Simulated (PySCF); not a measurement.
**Radial density of Rn (radon, neutral)**

BLYP, [Xe] 4f14 5d10 6s2 6p5 6d1, one real determinant (an excited configuration). Computed with PySCF 2.14 in aug-cc-pV5Z-PP with ECP60MDF (8s8p6d4f3g2h, 139 functions), with scalar relativity through the core potential. This is the valence pseudo-density: the core potential removes the inner electrons and smooths the orbitals near the nucleus.

```csv
r (bohr),4πr²ρ (e/bohr),4πr²(ρα − ρβ)
0.00261,1.642e-05,0.0000
0.00439,4.284e-05,0.0000
0.00738,0.0001032,0.0000
0.0124,0.0002269,0.0000
0.0209,0.0004206,0.0000
0.0351,0.0006228,0.0000
0.0591,0.0007708,0.0000
0.0994,0.001716,0.0000
0.167,0.01304,0.0001
0.281,0.2358,0.0022
0.473,5.836,0.0532
0.796,25.36,0.1117
1.34,10.73,0.1742
2.25,3.958,0.6364
3.79,0.7487,0.2987
6.37,0.1667,0.1583
10.7,0.0007527,0.0007
```

⟨L²⟩ = 7.97 against 12 for a pure F term, so this real determinant mixes terms. Energies and moments cover only the electrons outside the core potential. Spin-orbit coupling, absent here, splits the open shell strongly. The outer electron is Rydberg-like, and this basis confines it to a smaller radius and binds it less than a complete one would.

The PySCF run behind this needed 5 s on one thread of Arm Neoverse V1. The host was shared, so the time is rough. Work shared with other runs, such as the integrals, isn't counted.
